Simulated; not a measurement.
The numbers below are computed, except where a source is named.
Species: the berkelium ion Bk40+. Configuration: [Kr] 4d10 4f11.

Level of theory: scalar-relativistic Kohn-Sham, PBE, spin-polarised, spherical densities, finite nucleus; open shells are filled with parallel spins first (spin-orbit coupling, left out, can overturn this in heavy ions); Fermi nuclear charge, rms radius 5.82 fm (estimated from 0.836 A^(1/3) + 0.57 fm) (a radial shooting solver on a logarithmic mesh with Libxc functionals).

Energy parts (Ry):
| part | energy |
|---|---|
| total | -62340.9075 |
| kinetic | 75278.5653 |
| electron-nucleus | -153063.2805 |
| Hartree | 16364.2878 |
| exchange-correlation | -920.4801 |

Orbitals (lengths in bohr, moments of r in powers of bohr):
1s down: occ. 1; eigenvalue (Ry) -9816.430; <1/r> 135.3
1s up: occ. 1; eigenvalue (Ry) -9816.429; <1/r> 135.3
2s up: occ. 1; eigenvalue (Ry) -1961.761; <1/r> 31.94
2s down: occ. 1; eigenvalue (Ry) -1961.749; <1/r> 31.94
2p up: occ. 3; eigenvalue (Ry) -1618.847; <1/r> 25.87
2p down: occ. 3; eigenvalue (Ry) -1618.835; <1/r> 25.87
3s up: occ. 1; eigenvalue (Ry) -582.5193; <1/r> 11.74
3s down: occ. 1; eigenvalue (Ry) -582.1994; <1/r> 11.75
3p up: occ. 3; eigenvalue (Ry) -488.2861; <1/r> 10.06
3p down: occ. 3; eigenvalue (Ry) -487.9394; <1/r> 10.06
3d up: occ. 5; eigenvalue (Ry) -413.3548; <1/r> 9.269
3d down: occ. 5; eigenvalue (Ry) -413.0849; <1/r> 9.274
4s up: occ. 1; eigenvalue (Ry) -225.9915; <1/r> 5.260
4s down: occ. 1; eigenvalue (Ry) -225.5253; <1/r> 5.255
4p up: occ. 3; eigenvalue (Ry) -194.2933; <1/r> 4.602
4p down: occ. 3; eigenvalue (Ry) -193.8653; <1/r> 4.597
4d up: occ. 5; eigenvalue (Ry) -165.2567; <1/r> 4.202
4d down: occ. 5; eigenvalue (Ry) -164.8328; <1/r> 4.197
4f up: occ. 7; eigenvalue (Ry) -136.3911; <1/r> 3.908
4f down: occ. 4; eigenvalue (Ry) -135.8948; <1/r> 3.903

The highest occupied level is 4f down at -1848.9 eV. Summed over all electrons, <r^2> = 3.496 bohr^2, which gives a Langevin (diamagnetic) susceptibility term of -2.77 x 10^-6 cm^3/mol.

Time and hardware: the calculation behind this took 0.19 s on one thread (processor not recorded).
